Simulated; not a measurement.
Relaxation of [GeH4]+ (multiplicity 4; pre-relaxed with PBE0/def2-TZVP). Method: frozen-core CCSD(T)/def2-TZVP, unrestricted as run.

Input:
```yaml
crystal:
  periodic: [false, false, false]
  atoms:
    - { symbol: Ge, position_ang: [-0.005151, -0.468517, 0.025538] }
    - { symbol: H, position_ang: [-1.033215, -0.124814, -1.932274] }
    - { symbol: H, position_ang: [1.029342, 0.046118, 1.933309] }
    - { symbol: H, position_ang: [-1.194772, 0.322526, 0.62465] }
    - { symbol: H, position_ang: [1.203796, 0.224687, -0.651223] }
basis:
  gaussian: { orbitals: def2-TZVP }
correlation:
  method: ccsd_t
scf:
  omitted_lower_state_checks: [cluster_reference, increment]
total_charge: 1
magnetization:
  spin_polarized: true
  initial_magnetization: 3
relax:
  f_tol: 0.004
  max_steps: 150
  escape_saddle: false
```

Output:

```
[...]
perturbative tasks: 44688 of 47040
perturbative correction -0.18121086 eV, -0.0066593764 hartree
the calculation of the forces begins
relax step   1: F+E_penalty+E_count = -56529.52389562 eV  Δ(F+E_penalty+E_count) = +0.000e0 eV  max|allowed force component| = 1.280e-1 eV/Å  Δτ_max = 0.0000 Å  (36 SCF iters, accepted)
these checks for a lower state are left out or cut short: starts, cluster_reference, orbital_swaps, neighbouring_geometries, increment
integrals: 0.07 GiB planned
558 factors; integrals over basis functions are off by at most 1.8e-4 eV
mean field: 0.16 GiB planned
mean field evaluation 16: about -56523.3124 eV, gradient 5.0e-4 eV
mean field -56523.31355382 eV, -2077.1934602249 hartree, gradient 2.3e-6 eV, S^2 3.756360; 0 other end points of the search recorded, 0 dependent functions left out
9 core orbitals not correlated
reference -56523.31355382 eV, -2077.1934602249 hartree; 10, 7 occupied and 53, 56 virtual orbitals, 558 factors
densities: 0.36 GiB planned
second order -5.64903564 eV of doubles, -0.00000000 eV of singles
coupled cluster: 0.27 GiB planned
cycle   1  -5.71985233 eV  change   -7.1e-2 eV  update   6.8e-2  0.43 s
cycle   2  -5.99731297 eV  change   -2.8e-1 eV  update   2.5e-2  0.44 s
cycle   3  -6.02973477 eV  change   -3.2e-2 eV  update   1.2e-2  0.41 s
cycle   4  -6.02890841 eV  change    8.3e-4 eV  update   3.9e-3  0.41 s
cycle   5  -6.03021590 eV  change   -1.3e-3 eV  update   1.3e-3  0.42 s
cycle   6  -6.03028520 eV  change   -6.9e-5 eV  update   5.5e-4  0.45 s
cycle   7  -6.03039651 eV  change   -1.1e-4 eV  update   1.8e-4  0.45 s
cycle   8  -6.03044577 eV  change   -4.9e-5 eV  update   6.7e-5  0.45 s
cycle   9  -6.03044186 eV  change    3.9e-6 eV  update   2.5e-5  0.46 s
cycle  10  -6.03044021 eV  change    1.7e-6 eV  update   8.1e-6  0.44 s
cycle  11  -6.03044040 eV  change   -2.0e-7 eV  update   2.5e-6  0.44 s
cycle  12  -6.03043955 eV  change    8.6e-7 eV  update   7.0e-7  0.45 s
perturbative tasks: 0 of 47040
perturbative tasks: 2352 of 47040
perturbative tasks: 4704 of 47040
perturbative tasks: 7056 of 47040
perturbative tasks: 9408 of 47040
perturbative tasks: 11760 of 47040
perturbative tasks: 14112 of 47040
perturbative tasks: 16464 of 47040
perturbative tasks: 18816 of 47040
perturbative tasks: 21168 of 47040
perturbative tasks: 23520 of 47040
perturbative tasks: 25872 of 47040
perturbative tasks: 28224 of 47040
perturbative tasks: 30576 of 47040
perturbative tasks: 32928 of 47040
perturbative tasks: 35280 of 47040
perturbative tasks: 37632 of 47040
perturbative tasks: 39984 of 47040
perturbative tasks: 42336 of 47040
perturbative tasks: 44688 of 47040
perturbative correction -0.18092741 eV, -0.0066489596 hartree
the calculation of the forces begins
relax step   2: F+E_penalty+E_count = -56529.52492078 eV  Δ(F+E_penalty+E_count) = -1.025e-3 eV  max|allowed force component| = 1.680e-2 eV/Å  Δτ_max = 0.0153 Å  (30 SCF iters, accepted)
these checks for a lower state are left out or cut short: starts, cluster_reference, orbital_swaps, neighbouring_geometries, increment
integrals: 0.07 GiB planned
558 factors; integrals over basis functions are off by at most 1.8e-4 eV
mean field: 0.16 GiB planned
mean field -56523.31390902 eV, -2077.1934732784 hartree, gradient 2.3e-6 eV, S^2 3.756338; 0 other end points of the search recorded, 0 dependent functions left out
9 core orbitals not correlated
reference -56523.31390902 eV, -2077.1934732784 hartree; 10, 7 occupied and 53, 56 virtual orbitals, 558 factors
densities: 0.36 GiB planned
second order -5.64920943 eV of doubles, -0.00000000 eV of singles
coupled cluster: 0.27 GiB planned
cycle   1  -5.71985629 eV  change   -7.1e-2 eV  update   6.8e-2  0.43 s
cycle   2  -5.99714033 eV  change   -2.8e-1 eV  update   2.5e-2  0.40 s
cycle   3  -6.02953635 eV  change   -3.2e-2 eV  update   1.2e-2  0.39 s
cycle   4  -6.02869824 eV  change    8.4e-4 eV  update   3.9e-3  0.40 s
cycle   5  -6.03000262 eV  change   -1.3e-3 eV  update   1.3e-3  0.44 s
cycle   6  -6.03007201 eV  change   -6.9e-5 eV  update   5.5e-4  0.44 s
cycle   7  -6.03018370 eV  change   -1.1e-4 eV  update   1.8e-4  0.43 s
cycle   8  -6.03023274 eV  change   -4.9e-5 eV  update   6.6e-5  0.44 s
cycle   9  -6.03022881 eV  change    3.9e-6 eV  update   2.5e-5  0.41 s
cycle  10  -6.03022721 eV  change    1.6e-6 eV  update   8.1e-6  0.44 s
cycle  11  -6.03022729 eV  change   -8.9e-8 eV  update   2.5e-6  0.48 s
cycle  12  -6.03022640 eV  change    8.9e-7 eV  update   7.0e-7  0.44 s
perturbative tasks: 0 of 47040
perturbative tasks: 2352 of 47040
perturbative tasks: 4704 of 47040
perturbative tasks: 7056 of 47040
perturbative tasks: 9408 of 47040
perturbative tasks: 11760 of 47040
perturbative tasks: 14112 of 47040
perturbative tasks: 16464 of 47040
perturbative tasks: 18816 of 47040
perturbative tasks: 21168 of 47040
perturbative tasks: 23520 of 47040
perturbative tasks: 25872 of 47040
perturbative tasks: 28224 of 47040
perturbative tasks: 30576 of 47040
perturbative tasks: 32928 of 47040
perturbative tasks: 35280 of 47040
perturbative tasks: 37632 of 47040
perturbative tasks: 39984 of 47040
perturbative tasks: 42336 of 47040
perturbative tasks: 44688 of 47040
perturbative correction -0.18084013 eV, -0.0066457523 hartree
the calculation of the forces begins
mean field evaluation 32: about -56523.3139 eV, gradient 2.3e-6 eV
relax step   3: F+E_penalty+E_count = -56529.52497556 eV  Δ(F+E_penalty+E_count) = -5.478e-5 eV  max|allowed force component| = 2.015e-3 eV/Å  Δτ_max = 0.0041 Å  (32 SCF iters, accepted)
these checks for a lower state are left out or cut short: cluster_reference, increment
integrals: 0.07 GiB planned
558 factors; integrals over basis functions are off by at most 1.8e-4 eV
mean field: 0.16 GiB planned
mean field -56523.31390902 eV, -2077.1934732784 hartree, gradient 2.3e-6 eV, S^2 3.756338; 1 other end points of the search recorded, 0 dependent functions left out
9 core orbitals not correlated
reference -56523.31390902 eV, -2077.1934732784 hartree; 10, 7 occupied and 53, 56 virtual orbitals, 558 factors
densities: 0.36 GiB planned
second order -5.64920943 eV of doubles, -0.00000000 eV of singles
coupled cluster: 0.27 GiB planned
cycle   1  -5.71985629 eV  change   -7.1e-2 eV  update   6.8e-2  0.39 s
cycle   2  -5.99714033 eV  change   -2.8e-1 eV  update   2.5e-2  0.42 s
cycle   3  -6.02953635 eV  change   -3.2e-2 eV  update   1.2e-2  0.46 s
cycle   4  -6.02869824 eV  change    8.4e-4 eV  update   3.9e-3  0.53 s
cycle   5  -6.03000262 eV  change   -1.3e-3 eV  update   1.3e-3  0.45 s
cycle   6  -6.03007201 eV  change   -6.9e-5 eV  update   5.5e-4  0.48 s
cycle   7  -6.03018370 eV  change   -1.1e-4 eV  update   1.8e-4  0.42 s
cycle   8  -6.03023275 eV  change   -4.9e-5 eV  update   6.6e-5  0.41 s
cycle   9  -6.03022880 eV  change    4.0e-6 eV  update   2.5e-5  0.41 s
cycle  10  -6.03022721 eV  change    1.6e-6 eV  update   8.1e-6  0.40 s
cycle  11  -6.03022729 eV  change   -8.6e-8 eV  update   2.5e-6  0.39 s
cycle  12  -6.03022641 eV  change    8.9e-7 eV  update   7.0e-7  0.39 s
perturbative tasks: 0 of 47040
perturbative tasks: 2352 of 47040
perturbative tasks: 4704 of 47040
perturbative tasks: 7056 of 47040
perturbative tasks: 9408 of 47040
perturbative tasks: 11760 of 47040
perturbative tasks: 14112 of 47040
perturbative tasks: 16464 of 47040
perturbative tasks: 18816 of 47040
perturbative tasks: 21168 of 47040
perturbative tasks: 23520 of 47040
perturbative tasks: 25872 of 47040
perturbative tasks: 28224 of 47040
perturbative tasks: 30576 of 47040
perturbative tasks: 32928 of 47040
perturbative tasks: 35280 of 47040
perturbative tasks: 37632 of 47040
perturbative tasks: 39984 of 47040
perturbative tasks: 42336 of 47040
perturbative tasks: 44688 of 47040
perturbative correction -0.18084013 eV, -0.0066457524 hartree
the calculation of the forces begins
Total energy: -56529.52497556 eV, -2077.4217257638 hartree
Atom 0 at    -0.005261    -0.457424     0.025013 Å, force    -0.000031     0.001238    -0.000019 eV/Å
Atom 1 at    -1.030962    -0.135817    -1.927957 Å, force     0.001102     0.000474     0.001941 eV/Å
Atom 2 at     1.027424     0.034776     1.929652 Å, force    -0.000961     0.000289    -0.002015 eV/Å
Atom 3 at    -1.190388     0.327998     0.622124 Å, force    -0.000503    -0.000986     0.000246 eV/Å
Atom 4 at     1.199187     0.230467    -0.648833 Å, force     0.000393    -0.001016    -0.000152 eV/Å
Dipole moment:     0.002587     0.123743    -0.004553 e Å
Checks for a lower state left out: cluster_reference, increment
```

Vibrations at the relaxed geometry, end of the output:

```
perturbative tasks: 28224 of 47040
perturbative tasks: 30576 of 47040
perturbative tasks: 32928 of 47040
perturbative tasks: 35280 of 47040
perturbative tasks: 37632 of 47040
perturbative tasks: 39984 of 47040
perturbative tasks: 42336 of 47040
perturbative tasks: 44688 of 47040
perturbative correction -0.18088256 eV, -0.0066473116 hartree
the calculation of the forces begins
Total energy: -56529.52497515 eV, -2077.4217257486 hartree
Atom 0 at    -0.005261    -0.457424     0.025013 Å, force    -0.000028     0.001238    -0.000021 eV/Å
Atom 1 at    -1.030962    -0.135817    -1.927957 Å, force     0.001101     0.000474     0.001942 eV/Å
Atom 2 at     1.027424     0.034776     1.929652 Å, force    -0.000961     0.000289    -0.002016 eV/Å
Atom 3 at    -1.190388     0.327998     0.622124 Å, force    -0.000504    -0.000985     0.000246 eV/Å
Atom 4 at     1.199187     0.230467    -0.648833 Å, force     0.000392    -0.001017    -0.000151 eV/Å
Dipole moment:     0.002587     0.123743    -0.004553 e Å
Vibrations: 30.28 288.08 322.94 371.31 609.15 707.58 802.42 2070.45 2148.58 cm⁻¹, zero-point energy 0.455690 eV
Checks for a lower state left out: cluster_reference, increment
```

Outcome: it ends as a complex of GeH2 + H + H (closest contact Ge1···H3 2.2 Å, total charge +1); minimum of the loosely bound pieces. Which piece holds the charge and spin is not read from the run. Distances between the pieces and their soft modes are only loosely converged. At this level the state lies 105.8 kcal/mol above the end found at multiplicity 2. <S²> of the reference = 3.76. Bonds are judged by distance (1.2 times the sum of covalent radii, 1.32 for bridging hydrogen, 1.5 where pieces are held stiffly; atoms across a flat four-ring of two O, N, S or halogen bridges, and doubly bridged s-block atoms, are not joined). Atom labels in these lines count from 1, the log counts from 0.
